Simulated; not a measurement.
Geometry (Å), basis def2-TZVP:
```xyz
2

Mn     0.00000     0.00000    -0.39541
O      0.00000     0.00000     1.23565
```

Output of a run of the program:

```
WARN dft: RAYON_NUM_THREADS=1 ignored (pool sized by the plan → 1); use --threads N
Functional definition: PBE
integrals: 0.02 GiB planned
593 factors; their error is unknown
mean field: 0.19 GiB planned
mean field evaluation 1: about -33348.5626 eV, gradient 5.6e1 eV
mean field evaluation 2: about -33206.0793 eV, gradient 1.8e2 eV
mean field evaluation 4: about -33332.8821 eV, gradient 9.7e1 eV
mean field evaluation 8: about -33359.2771 eV, gradient 2.3e-1 eV
mean field evaluation 16: about -33359.2734 eV, gradient 2.4e-4 eV
mean field -33359.27343400 eV, -1225.9306869717 hartree, gradient 3.1e-5 eV, S^2 8.788843; 3 other end points of the search recorded, 0 dependent functions left out
the calculation of the forces begins
reference -33359.27348147 eV, -1225.9306887164 hartree; 19, 14 occupied and 57, 62 virtual orbitals, 593 factors
relax step   1: F+E_penalty+E_count = -33359.27343400 eV  Δ(F+E_penalty+E_count) = +0.000e0 eV  max|allowed force component| = 2.581e-1 eV/Å  Δτ_max = 0.0000 Å  (81 SCF iters, accepted)
these checks for a lower state are left out or cut short: starts, cluster_reference, orbital_swaps, neighbouring_geometries, increment
integrals: 0.02 GiB planned
593 factors; their error is unknown
mean field: 0.19 GiB planned
mean field evaluation 32: about -33359.2781 eV, gradient 1.6e-1 eV
mean field -33359.27408767 eV, -1225.9307109939 hartree, gradient 2.2e-5 eV, S^2 8.788324; 0 other end points of the search recorded, 0 dependent functions left out
the calculation of the forces begins
reference -33359.27413518 eV, -1225.9307127399 hartree; 19, 14 occupied and 57, 62 virtual orbitals, 593 factors
relax step   2: F+E_penalty+E_count = -33359.27408767 eV  Δ(F+E_penalty+E_count) = -6.537e-4 eV  max|allowed force component| = 1.360e-1 eV/Å  Δτ_max = 0.0017 Å  (33 SCF iters, accepted)
these checks for a lower state are left out or cut short: starts, cluster_reference, orbital_swaps, neighbouring_geometries, increment
integrals: 0.02 GiB planned
593 factors; their error is unknown
mean field: 0.19 GiB planned
mean field -33359.27433463 eV, -1225.9307200695 hartree, gradient 2.2e-5 eV, S^2 8.787755; 0 other end points of the search recorded, 0 dependent functions left out
the calculation of the forces begins
reference -33359.27438218 eV, -1225.9307218168 hartree; 19, 14 occupied and 57, 62 virtual orbitals, 593 factors
relax step   3: F+E_penalty+E_count = -33359.27433463 eV  Δ(F+E_penalty+E_count) = -2.470e-4 eV  max|allowed force component| = 1.999e-3 eV/Å  Δτ_max = 0.0018 Å  (32 SCF iters, accepted)
integrals: 0.02 GiB planned
593 factors; their error is unknown
mean field: 0.19 GiB planned
mean field evaluation 64: about -33359.2743 eV, gradient 9.5e-4 eV
mean field -33359.27433463 eV, -1225.9307200695 hartree, gradient 2.6e-5 eV, S^2 8.787755; 4 other end points of the search recorded, 0 dependent functions left out
the calculation of the forces begins
reference -33359.27438218 eV, -1225.9307218168 hartree; 19, 14 occupied and 57, 62 virtual orbitals, 593 factors
Total energy: -33359.27438218 eV, -1225.9307218168 hartree
Atom 0 at    -0.000000    -0.000000    -0.391915 Å, force     0.000000    -0.000000    -0.002000 eV/Å
Atom 1 at     0.000000     0.000000     1.232156 Å, force    -0.000000     0.000000     0.002000 eV/Å
Dipole moment:    -0.000000     0.000000    -0.898806 e Å
```

Q: Write an input that produces this run.

A: Several could match; the one computed here: 
Input:
```yaml
crystal:
  periodic: [false, false, false]
  atoms:
    - {symbol: Mn, position_ang: [-0.00000000, -0.00000000, -0.39540770]}
    - {symbol: O, position_ang: [0.00000000, 0.00000000, 1.23564905]}
basis:
  gaussian:
    orbitals: def2-TZVP
hamiltonian:
  xc: {name: PBE}
magnetization: {spin_polarized: true, initial_magnetization: 5}
relax: {f_tol: 0.003, max_steps: 100}
```
